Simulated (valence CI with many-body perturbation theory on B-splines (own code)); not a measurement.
Results of a calculation; reference values are marked as such.
Energy levels of Mc100+

Method: configuration interaction combined with many-body perturbation theory (CI+MBPT): five valence electrons over a frozen Dirac-Fock core [Ne], a basis of 11 s, 11 p, 10 d, 8 f, 5 g, 2 h functions for each j, with the one-electron correlation potential Σ1 (screened to all orders), the two-electron term Σ2, the three-electron term Σ3, Breit, model QED; selected single and double excitations, second order for the rest, scaled by the run's own slope (own B-spline code, finite nucleus).

No measured spectrum was set against this ion. As an estimate, large intervals hold to a few tenths of a per cent, small ones and those within an open d or f shell to about a per cent. Among the levels kept, up to 4000 cm⁻¹ of a level comes from second order outside the variational space, and about a tenth of that is noise between levels of different J, which matters for small intervals. The start configuration was taken from a lighter ion of the sequence.

Levels 1 to 45 of 194, with energies above the lowest level, (3s^2 3p1/2^2 3p3/2) J=3/2. "Leading %" is the weight of the configuration and term that name the level; weights of strongly mixed levels are sums over their largest components and can fall short. In the jj column 3d3/2^4 stands for four electrons in 3d with j = 3/2.

| No. | Configuration | Term | J | E (eV) | Leading % | g | Second component | Leading jj |
| --- | --- | --- | --- | --- | --- | --- | --- | --- |
| 1 | 3s2 3p3 | 2P° | 3/2 | 0.0 | 50 | 1.301 | 28 % 3s2 3p3 2D° | 3s^2 3p1/2^2 3p3/2 (100 %) |
| 2 | 3s2 3p2 3d | 2D | 3/2 | 410.5 | 44 | 0.761 | 32 % 3s2 3p2 3d 4F | 3s^2 3p1/2^2 3d3/2 (100 %) |
| 3 | 3s2 3p2 3d | 2D | 5/2 | 1048.3 | 37 | 1.168 | 18 % 3s2 3p2 3d 4D | 3s^2 3p1/2^2 3d5/2 (100 %) |
| 4 | 3s2 3p3 | 4S° | 3/2 | 3458.8 | 55 | 1.436 | 44 % 3s2 3p3 2D° | 3s^2 3p1/2 3p3/2^2 (100 %) |
| 5 | 3s2 3p3 | 2D° | 5/2 | 3474.7 | 100 | 1.160 |  | 3s^2 3p1/2 3p3/2^2 (100 %) |
| 6 | 3s2 3p3 | 2P° | 1/2 | 3504.1 | 100 | 0.608 |  | 3s^2 3p1/2 3p3/2^2 (100 %) |
| 7 | 3s 3p4 | 4P | 5/2 | 3802.0 | 63 | 1.410 | 30 % 3s 3p4 2D | 3s 3p1/2^2 3p3/2^2 (94 %) |
| 8 | 3s 3p4 | 2P | 3/2 | 3841.4 | 26 | 1.100 | 18 % 3s2 3p2 3d 4F | 3s^2 3p1/2 3p3/2 3d3/2 (51 %) |
| 9 | 3s 3p4 | 2S | 1/2 | 3853.9 | 46 | 1.627 | 16 % 3s 3p4 4P | 3s 3p1/2^2 3p3/2^2 (70 %) |
| 10 | 3s2 3p2 3d | 4F | 5/2 | 3857.6 | 46 | 0.946 | 42 % 3s2 3p2 3d 2F | 3s^2 3p1/2 3p3/2 3d3/2 (98 %) |
| 11 | 3s2 3p2 3d | 4D | 1/2 | 3867.7 | 68 | 0.470 | 14 % 3s2 3p2 3d 2P | 3s^2 3p1/2 3p3/2 3d3/2 (89 %) |
| 12 | 3s2 3p2 3d | 4D | 3/2 | 3868.8 | 24 | 0.904 | 24 % 3s2 3p2 3d 4F | 3s^2 3p1/2 3p3/2 3d3/2 (81 %) |
| 13 | 3s2 3p2 3d | 2G | 7/2 | 3875.7 | 58 | 0.975 | 25 % 3s2 3p2 3d 2F | 3s^2 3p1/2 3p3/2 3d3/2 (100 %) |
| 14 | 3s2 3p2 3d | 2D | 5/2 | 3940.6 | 37 | 1.113 | 24 % 3s2 3p2 3d 2F | 3s^2 3p1/2 3p3/2 3d3/2 (96 %) |
| 15 | 3s2 3p2 3d | 2P | 1/2 | 3966.5 | 32 | 1.653 | 26 % 3s2 3p2 3d 4P | 3s^2 3p1/2 3p3/2 3d3/2 (81 %) |
| 16 | 3s2 3p2 3d | 2D | 3/2 | 3973.4 | 25 | 1.170 | 18 % 3s 3p4 2P | 3s^2 3p1/2 3p3/2 3d3/2 (67 %) |
| 17 | 3s 3p3 3d | 4D° | 5/2 | 4205.4 | 28 | 1.202 | 15 % 3s 3p3 3d 6D° | 3s 3p1/2^2 3p3/2 3d3/2 (98 %) |
| 18 | 3s 3p3 3d | 4D° | 3/2 | 4207.9 | 30 | 1.175 | 17 % 3s 3p3 3d 6D° | 3s 3p1/2^2 3p3/2 3d3/2 (97 %) |
| 19 | 3s 3p3 3d | 4P° | 1/2 | 4214.4 | 47 | 2.179 | 23 % 3s 3p3 3d 6D° | 3s 3p1/2^2 3p3/2 3d3/2 (99 %) |
| 20 | 3s 3p3 3d | 2F° | 7/2 | 4225.2 | 29 | 1.173 | 21 % 3s 3p3 3d 4F° | 3s 3p1/2^2 3p3/2 3d3/2 (99 %) |
| 21 | 3s 3p3 3d | 2D° | 3/2 | 4252.4 | 21 | 1.000 | 12 % 3s 3p3 3d 4D° | 3s 3p1/2^2 3p3/2 3d3/2 (82 %) |
| 22 | 3s2 3p 3d2 | 4G° | 5/2 | 4257.3 | 26 | 0.805 | 14 % 3s 3p3 3d 2F° | 3s^2 3p1/2 3d3/2^2 (52 %) |
| 23 | 3s 3p3 3d | 4D° | 1/2 | 4275.2 | 37 | 0.531 | 26 % 3s 3p3 3d 2P° | 3s 3p1/2^2 3p3/2 3d3/2 (81 %) |
| 24 | 3s2 3p 3d2 | 4G° | 5/2 | 4304.9 | 23 | 0.837 | 16 % 3s 3p3 3d 2F° | 3s 3p1/2^2 3p3/2 3d3/2 (54 %) |
| 25 | 3s2 3p 3d2 | 2P° | 1/2 | 4381.1 | 42 | 0.611 | 29 % 3s2 3p 3d2 4D° | 3s^2 3p1/2 3d3/2^2 (81 %) |
| 26 | 3s2 3p 3d2 | 2D° | 3/2 | 4394.3 | 35 | 0.799 | 25 % 3s2 3p 3d2 4F° | 3s^2 3p1/2 3d3/2^2 (80 %) |
| 27 | 3s2 3p2 3d | 4D | 7/2 | 4473.1 | 49 | 1.282 | 36 % 3s2 3p2 3d 4F | 3s^2 3p1/2 3p3/2 3d5/2 (100 %) |
| 28 | 3s2 3p2 3d | 2G | 9/2 | 4491.6 | 66 | 1.150 | 34 % 3s2 3p2 3d 4F | 3s^2 3p1/2 3p3/2 3d5/2 (100 %) |
| 29 | 3s2 3p2 3d | 2P | 3/2 | 4497.8 | 49 | 1.292 | 22 % 3s2 3p2 3d 4P | 3s^2 3p1/2 3p3/2 3d5/2 (100 %) |
| 30 | 3s2 3p2 3d | 2F | 5/2 | 4503.9 | 41 | 1.072 | 25 % 3s2 3p2 3d 2D | 3s^2 3p1/2 3p3/2 3d5/2 (100 %) |
| 31 | 3s2 3p2 3d | 4P | 5/2 | 4528.0 | 43 | 1.281 | 37 % 3s2 3p2 3d 2D | 3s^2 3p1/2 3p3/2 3d5/2 (99 %) |
| 32 | 3s2 3p2 3d | 2F | 7/2 | 4536.1 | 70 | 1.116 | 18 % 3s2 3p2 3d 4F | 3s^2 3p1/2 3p3/2 3d5/2 (100 %) |
| 33 | 3s2 3p2 3d | 2D | 3/2 | 4553.1 | 59 | 0.916 | 23 % 3s2 3p2 3d 2P | 3s^2 3p1/2 3p3/2 3d5/2 (100 %) |
| 34 | 3s2 3p2 3d | 2P | 1/2 | 4555.7 | 54 | 1.212 | 39 % 3s2 3p2 3d 2S | 3s^2 3p1/2 3p3/2 3d5/2 (99 %) |
| 35 | 3s 3p2 3d2 | 4F | 3/2 | 4627.5 | 44 | 0.502 | 21 % 3s 3p2 3d2 6G | 3s 3p1/2^2 3d3/2^2 (100 %) |
| 36 | 3s 3p2 3d2 | 4F | 5/2 | 4646.6 | 21 | 1.008 | 11 % 3s 3p2 3d2 2F | 3s 3p1/2^2 3d3/2^2 (100 %) |
| 37 | 3s 3p2 3d2 | 4P | 1/2 | 4686.9 | 41 | 2.024 | 18 % 3s 3p2 3d2 2P | 3s 3p1/2^2 3d3/2^2 (100 %) |
| 38 | 3s 3p3 3d | 4F° | 9/2 | 4813.7 | 52 | 1.300 | 23 % 3s 3p3 3d 6D° | 3s 3p1/2^2 3p3/2 3d5/2 (99 %) |
| 39 | 3s 3p3 3d | 2D° | 5/2 | 4847.6 | 30 | 1.328 | 21 % 3s 3p3 3d 4D° | 3s 3p1/2^2 3p3/2 3d5/2 (97 %) |
| 40 | 3s 3p3 3d | 4D° | 7/2 | 4860.2 | 35 | 1.258 | 26 % 3s 3p3 3d 2F° | 3s 3p1/2^2 3p3/2 3d5/2 (96 %) |
| 41 | 3s 3p3 3d | 2D° | 3/2 | 4869.7 | 36 | 1.089 | 16 % 3s 3p3 3d 4D° | 3s 3p1/2^2 3p3/2 3d5/2 (95 %) |
| 42 | 3s 3p3 3d | 2F° | 7/2 | 4881.7 | 26 | 1.150 | 17 % 3s 3p3 3d 4D° | 3s 3p1/2^2 3p3/2 3d5/2 (82 %) |
| 43 | 3s2 3p 3d2 | 4F° | 5/2 | 4902.1 | 21 | 1.084 | 14 % 3s2 3p 3d2 4D° | 3s^2 3p1/2 3d3/2 3d5/2 (56 %) |
| 44 | 3s2 3p 3d2 | 4G° | 7/2 | 4907.1 | 48 | 0.998 | 16 % 3s2 3p 3d2 2G° | 3s^2 3p1/2 3d3/2 3d5/2 (95 %) |
| 45 | 3s 3p3 3d | 2P° | 1/2 | 4908.2 | 43 | 0.825 | 21 % 3s 3p3 3d 4D° | 3s 3p1/2^2 3p3/2 3d5/2 (91 %) |

The ionisation energy to 3s2 3p2 3P_0 of the next ion comes out as 17139 eV. All 194 levels together are meant to be complete up to 8663.3 eV.

The calculation behind this took 2.8 min on one thread of Arm Neoverse V1. The host was shared, so the time is rough.
